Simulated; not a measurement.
# Nudged elastic band run: BrF3H4NOTa

The input (input.yaml):

```yaml
crystal:
  periodic: [false, false, false]
  atoms:
    - { symbol: Ta, position_ang: [-0.130631, 0.468765, -0.005153] }
    - { symbol: "N", position_ang: [2.010063, -0.404986, 0.34088] }
    - { symbol: H, position_ang: [2.472236, -0.03047, 1.182524] }
    - { symbol: H, position_ang: [2.655337, -0.267637, -0.450336] }
    - { symbol: F, position_ang: [0.44828, 1.498096, 1.489536] }
    - { symbol: F, position_ang: [0.517673, 0.348409, -1.79154] }
    - { symbol: F, position_ang: [-1.613812, 1.567892, -0.421647] }
    - { symbol: O, position_ang: [-0.815642, -1.071295, 0.519808] }
    - { symbol: H, position_ang: [-0.174756, -2.462394, 0.750834] }
    - { symbol: Br, position_ang: [0.841769, -3.579665, 0.89759] }
    - { symbol: H, position_ang: [1.931184, -1.439916, 0.484504] }
basis:
  gaussian: { orbitals: def2-SVP }
hamiltonian:
  xc: pbe
neb:
  order_check: false
  images: 7
  f_tol: 0.05
  max_iterations: 60
  final_atoms:
    - { symbol: Ta, position_ang: [0.09280922, -0.62079274, 0.2831621] }
    - { symbol: "N", position_ang: [2.3387414, 0.08363224, 0.18010075] }
    - { symbol: H, position_ang: [2.5351035, 0.81745303, 0.87554459] }
    - { symbol: H, position_ang: [2.57564623, 0.4580202, -0.74957823] }
    - { symbol: F, position_ang: [0.35809374, -0.03137812, 2.08227245] }
    - { symbol: F, position_ang: [0.4838882, -0.97108956, -1.55470956] }
    - { symbol: F, position_ang: [-0.13573341, 1.21322359, -0.1982103] }
    - { symbol: O, position_ang: [-1.68933298, -1.17027747, 0.36394666] }
    - { symbol: H, position_ang: [-2.55804691, -1.58756192, 0.44435649] }
    - { symbol: Br, position_ang: [1.16435426, -2.86135995, 0.89894863] }
    - { symbol: H, position_ang: [2.97617773, -0.70307031, 0.37116643] }
  initial_path:
    images:
      - { positions_ang: [[-0.130631, 0.468765, -0.005153], [2.010063, -0.404986, 0.34088], [2.472236, -0.03047, 1.182524], [2.655337, -0.267637, -0.450336], [0.44828, 1.498096, 1.489536], [0.517673, 0.348409, -1.79154], [-1.613812, 1.567892, -0.421647], [-0.815642, -1.071295, 0.519808], [-0.174756, -2.462394, 0.750834], [0.841769, -3.579665, 0.89759], [1.931184, -1.439916, 0.484504]] }
      - { positions_ang: [[-0.09605435, 0.34793053, -0.01463361], [2.13627957, -0.29974207, 0.27322506], [2.60805844, -0.14136207, 1.10332342], [2.75979599, -0.07099658, -0.50708659], [0.31622805, 1.12954015, 1.58829], [0.4120745, 0.24805215, -1.83633072], [-1.45413193, 1.58707434, -0.34644281], [-0.85711121, -1.2473948, 0.37662951], [-0.54660504, -2.29287087, 0.73644765], [0.85529436, -3.27034924, 1.0573055], [2.0078726, -1.36308255, 0.56627258]] }
      - { positions_ang: [[-0.0614777, 0.22709605, -0.02411422], [2.26249614, -0.19449813, 0.20557012], [2.74388088, -0.25225415, 1.02412284], [2.86425499, 0.12564385, -0.56383717], [0.18417611, 0.76098431, 1.68704401], [0.306476, 0.1476953, -1.88112144], [-1.29445185, 1.60625668, -0.27123862], [-0.89858041, -1.4234946, 0.23345102], [-0.91845407, -2.12334774, 0.7220613], [0.86881973, -2.96103347, 1.217021], [2.0845612, -1.2862491, 0.64804116]] }
      - { positions_ang: [[-0.02690105, 0.10626158, -0.03359482], [2.3887127, -0.0892542, 0.13791517], [2.87970332, -0.36314622, 0.94492226], [2.96871398, 0.32228427, -0.62058776], [0.05212416, 0.39242846, 1.78579801], [0.2008775, 0.04733845, -1.92591216], [-1.13477178, 1.62543902, -0.19603443], [-0.94004962, -1.5995944, 0.09027253], [-1.29030311, -1.9538246, 0.70767495], [0.88234509, -2.65171771, 1.37673651], [2.16124979, -1.20941565, 0.72980974]] }
      - { positions_ang: [[0.0076756, -0.01457289, -0.04307543], [2.51492927, 0.01598974, 0.07026023], [3.01552577, -0.4740383, 0.86572168], [3.07317297, 0.5189247, -0.67733835], [-0.07992779, 0.02387261, 1.88455202], [0.095279, -0.0530184, -1.97070288], [-0.97509171, 1.64462136, -0.12083025], [-0.98151882, -1.7756942, -0.05290596], [-1.66215214, -1.78430147, 0.69328861], [0.89587045, -2.34240194, 1.53645201], [2.23793839, -1.1325822, 0.81157832]] }
      - { positions_ang: [[0.02895901, -0.16612785, 0.03848395], [2.4708823, 0.03290036, 0.09772036], [2.8954202, -0.15116546, 0.86817741], [2.94879129, 0.50369857, -0.69539832], [0.02957759, 0.01005993, 1.93398213], [0.1924313, -0.28253619, -1.86670455], [-0.76525213, 1.53677192, -0.14017526], [-1.15847236, -1.62434001, 0.0513072], [-1.88612583, -1.73511658, 0.63105558], [0.9629914, -2.47214145, 1.37707616], [2.42249823, -1.02520423, 0.70147534]] }
      - { positions_ang: [[0.05024241, -0.31768281, 0.12004334], [2.42683534, 0.04981099, 0.12518049], [2.77531464, 0.17170737, 0.87063314], [2.8244096, 0.48847245, -0.71345829], [0.13908297, -0.00375275, 1.98341223], [0.2895836, -0.51205398, -1.76270622], [-0.55541256, 1.42892247, -0.15952027], [-1.3354259, -1.47298583, 0.15552035], [-2.11009952, -1.6859317, 0.56882255], [1.03011236, -2.60188095, 1.21770032], [2.60705806, -0.91782626, 0.59137237]] }
      - { positions_ang: [[0.07152582, -0.46923777, 0.20160272], [2.38278837, 0.06672162, 0.15264062], [2.65520907, 0.4945802, 0.87308886], [2.70002792, 0.47324633, -0.73151826], [0.24858835, -0.01756544, 2.03284234], [0.3867359, -0.74157177, -1.65870789], [-0.34557298, 1.32107303, -0.17886529], [-1.51237944, -1.32163165, 0.25973351], [-2.33407322, -1.63674681, 0.50658952], [1.09723331, -2.73162045, 1.05832447], [2.79161789, -0.81044828, 0.4812694]] }
      - { positions_ang: [[0.09280922, -0.62079274, 0.2831621], [2.3387414, 0.08363224, 0.18010075], [2.5351035, 0.81745303, 0.87554459], [2.57564623, 0.4580202, -0.74957823], [0.35809374, -0.03137812, 2.08227245], [0.4838882, -0.97108956, -1.55470956], [-0.13573341, 1.21322359, -0.1982103], [-1.68933298, -1.17027747, 0.36394666], [-2.55804691, -1.58756192, 0.44435649], [1.16435426, -2.86135995, 0.89894863], [2.97617773, -0.70307031, 0.37116643]] }
```

Command:

```bash
$ dft run input.yaml --threads 4 --pin off --max-ram 5120MiB --backend cpu --events-out ev --progress --plain --runs-dir out
```

Output, in part (warnings, iteration lines, the closing report on the highest movable image, with atoms numbered from 0):

```
NEB end point (image 0): max|allowed force component| = 2.953e-2 eV/Å (the criterion of neb.relax_end_points is 1.000e-2)
NEB end point (image 8): max|allowed force component| = 1.066e-2 eV/Å (the criterion of neb.relax_end_points is 1.000e-2)
NEB iter   1: max|band force component| = 1.555e1 eV/Å  barrier→ = 5.6437 eV  barrier← = 6.3226 eV  Δτ_max = 0.2000 Å  (324 SCF iters)
NEB iter   2: max|band force component| = 2.341e0 eV/Å  barrier→ = 3.2953 eV  barrier← = 3.9742 eV  Δτ_max = 0.2000 Å  (280 SCF iters)
NEB iter   3: max|band force component| = 2.204e0 eV/Å  barrier→ = 1.9799 eV  barrier← = 2.6588 eV  Δτ_max = 0.2000 Å  (260 SCF iters)
NEB iter   4: max|band force component| = 1.987e0 eV/Å  barrier→ = 1.2378 eV  barrier← = 1.9167 eV  Δτ_max = 0.2000 Å  (260 SCF iters)
NEB iter   5: max|band force component| = 1.940e0 eV/Å  barrier→ = 0.8610 eV  barrier← = 1.5399 eV  Δτ_max = 0.1927 Å  (253 SCF iters)
NEB iter   6: max|band force component| = 4.224e0 eV/Å  barrier→ = 0.8118 eV  barrier← = 1.4907 eV  Δτ_max = 0.1037 Å  (259 SCF iters)
NEB iter   7: max|band force component| = 1.988e0 eV/Å  barrier→ = 0.4036 eV  barrier← = 1.0825 eV  Δτ_max = 0.2000 Å  (242 SCF iters)
NEB iter   8: max|band force component| = 1.934e0 eV/Å  barrier→ = 0.4171 eV  barrier← = 1.0959 eV  Δτ_max = 0.1006 Å  (247 SCF iters)
NEB iter   9: max|band force component| = 9.283e-1 eV/Å  barrier→ = 0.4395 eV  barrier← = 1.1184 eV  Δτ_max = 0.2000 Å  (252 SCF iters)
NEB iter  10: max|band force component| = 9.473e-1 eV/Å  barrier→ = 0.4032 eV  barrier← = 1.0821 eV  Δτ_max = 0.0978 Å  (253 SCF iters)
NEB iter  11: max|band force component| = 5.107e-1 eV/Å  barrier→ = 0.3838 eV  barrier← = 1.0627 eV  Δτ_max = 0.0993 Å  (232 SCF iters)
NEB iter  12: max|band force component| = 2.964e-1 eV/Å  barrier→ = 0.3921 eV  barrier← = 1.0709 eV  CI = image 3  Δτ_max = 0.0996 Å  (240 SCF iters)
NEB iter  13: max|band force component| = 6.180e-1 eV/Å  barrier→ = 0.3648 eV  barrier← = 1.0437 eV  CI = image 3  Δτ_max = 0.0497 Å  (232 SCF iters)
NEB iter  14: max|band force component| = 1.405e-1 eV/Å  barrier→ = 0.3594 eV  barrier← = 1.0383 eV  CI = image 3  Δτ_max = 0.0936 Å  (229 SCF iters)
NEB iter  15: max|band force component| = 2.267e-1 eV/Å  barrier→ = 0.3542 eV  barrier← = 1.0331 eV  CI = image 3  Δτ_max = 0.0505 Å  (228 SCF iters)
NEB iter  16: max|band force component| = 1.466e-1 eV/Å  barrier→ = 0.3513 eV  barrier← = 1.0302 eV  CI = image 3  Δτ_max = 0.0492 Å  (223 SCF iters)
NEB iter  17: max|band force component| = 9.032e-2 eV/Å  barrier→ = 0.3478 eV  barrier← = 1.0267 eV  CI = image 3  Δτ_max = 0.0493 Å  (227 SCF iters)
NEB iter  18: max|band force component| = 1.154e-1 eV/Å  barrier→ = 0.3446 eV  barrier← = 1.0235 eV  CI = image 3  Δτ_max = 0.0246 Å  (223 SCF iters)
NEB iter  19: max|band force component| = 9.786e-2 eV/Å  barrier→ = 0.3433 eV  barrier← = 1.0221 eV  CI = image 3  Δτ_max = 0.0246 Å  (228 SCF iters)
NEB iter  20: max|band force component| = 6.864e-2 eV/Å  barrier→ = 0.3422 eV  barrier← = 1.0211 eV  CI = image 3  Δτ_max = 0.0493 Å  (231 SCF iters)
NEB iter  21: max|band force component| = 7.676e-2 eV/Å  barrier→ = 0.3406 eV  barrier← = 1.0195 eV  CI = image 3  Δτ_max = 0.0246 Å  (227 SCF iters)
NEB iter  22: max|band force component| = 5.632e-2 eV/Å  barrier→ = 0.3397 eV  barrier← = 1.0186 eV  CI = image 3  Δτ_max = 0.0491 Å  (230 SCF iters)
NEB iter  23: max|band force component| = 5.501e-2 eV/Å  barrier→ = 0.3391 eV  barrier← = 1.0179 eV  CI = image 3  Δτ_max = 0.0492 Å  (228 SCF iters)
NEB iter  24: max|band force component| = 3.068e-2 eV/Å  barrier→ = 0.3389 eV  barrier← = 1.0178 eV  CI = image 3  Δτ_max = 0.0000 Å  (477 SCF iters)
Total energy: -83321.15227247 eV, -3061.9958689077 hartree
Atom 0 at    -0.096906     0.147435     0.074588 Å, force     0.004138    -0.001176     0.004969 eV/Å
Atom 1 at     2.153154    -0.221394     0.283776 Å, force     0.000255    -0.017928    -0.002020 eV/Å
Atom 2 at     2.616599     0.280329     1.054995 Å, force    -0.002643     0.001545    -0.000278 eV/Å
Atom 3 at     2.701259    -0.112558    -0.581630 Å, force     0.004664    -0.002336     0.000038 eV/Å
Atom 4 at     0.290226     0.748295     1.840716 Å, force    -0.003455     0.002580     0.001228 eV/Å
Atom 5 at     0.480707    -0.098195    -1.724479 Å, force     0.003862    -0.000290     0.002643 eV/Å
Atom 6 at    -1.080301     1.684270    -0.343117 Å, force    -0.001124     0.000643    -0.000081 eV/Å
Atom 7 at    -1.255858    -1.216405     0.335285 Å, force    -0.009699    -0.001796    -0.001012 eV/Å
Atom 8 at    -0.623807    -2.170799     0.601007 Å, force     0.004812    -0.000646     0.003464 eV/Å
Atom 9 at     0.813492    -3.166261     0.925572 Å, force    -0.002157     0.001860    -0.003323 eV/Å
Atom 10 at     2.143135    -1.247919     0.530286 Å, force     0.001348     0.017544    -0.005628 eV/Å
Dipole moment:     0.844305     0.767340    -0.141223 e Å
```

The run converged. A vibrational analysis at the climbing image gives one clearly imaginary mode, 212i cm⁻¹: a first-order saddle point. The orbitals stay closed-shell, which can raise the energy where a bond breaks towards radicals; this wasn't checked here.

Final band (atoms are numbered from 1 in the order of the input):

```
image  path coordinate (Å)  energy (eV)  H9–Br10 (Å)  Ta1–Br10 (Å)  O8–H9 (Å)
    0                 0.00         0.00         1.52          4.26       1.55
    1                 0.62         0.02         1.51          4.19       1.58
    2                 1.24         0.15         1.54          3.93       1.50
    3                 1.87         0.34         1.78          3.54       1.18
    4                 2.54         0.01         2.08          3.06       1.02
    5                 3.22        -0.37         2.43          2.74       0.98
    6                 3.90        -0.53         2.86          2.63       0.97
    7                 4.58        -0.64         3.37          2.58       0.97
    8                 5.26        -0.68         3.96          2.56       0.97
```

Run time: 6.2 min on 4 threads of Arm Neoverse V2 (shared host), peak memory 0.26 GiB.
